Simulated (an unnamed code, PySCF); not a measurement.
Energy difference 2 R1 + R2 + 2 R3 → 4 P1 + P2, each structure at its B3LYP-D3(BJ)/def2-SVP stationary point, reached from a drawn start (curvature not checked).
R1: CH4 (SMILES C), charge 0, multiplicity 1.
P1: H2 (SMILES [H][H]), charge 0, multiplicity 1.
R2, NH3 (SMILES N) (charge 0, multiplicity 1):
```xyz
4

N      0.0000     0.0000     0.3063
H      0.0000     0.9375    -0.1021
H      0.8119    -0.4688    -0.1021
H     -0.8119    -0.4688    -0.1021
```
R3: SiH4 (SMILES [SiH4]), charge 0, multiplicity 1.
P2: C2H11NSi2 (SMILES C[SiH](C)N[SiH3]), charge 0, multiplicity 1.

P less R. No zero-point or thermal terms. One arrangement of each flexible species, with no search for the lowest.

Cores are frozen in the correlated methods. CBS(a, b) extrapolates the correlation energy as X⁻³ and adds the Hartree–Fock energy of set b.

The values were computed with the unnamed code; PySCF for the D3/D4 terms. All values are computed, each at the level named.

PBE/def2-TZVPP gives 16.1 kJ/mol for the reaction energy.

**Question.** Where do these levels fall relative to PBE: PBE-D3(BJ)/def2-TZVPP, r2SCAN/def2-TZVPP, B3LYP/def2-TZVPP, wB97M-V/def2-TZVPP, MP2/CBS(cc-pV(T+d)Z, cc-pV(Q+d)Z), MP2/CBS(cc-pV(T+d)Z, cc-pV(Q+d)Z) + ΔCCSD(T)/cc-pV(T+d)Z.

**Answer.** PBE-D3(BJ)/def2-TZVPP -19.9; r2SCAN/def2-TZVPP -24.3; B3LYP/def2-TZVPP 17.6; wB97M-V/def2-TZVPP -25.4; MP2/CBS(cc-pV(T+d)Z, cc-pV(Q+d)Z) -53.6; MP2/CBS(cc-pV(T+d)Z, cc-pV(Q+d)Z) + ΔCCSD(T)/cc-pV(T+d)Z -29.1 kJ/mol. 1 of 6 lie above PBE; the widest gap is to MP2/CBS(cc-pV(T+d)Z, cc-pV(Q+d)Z).
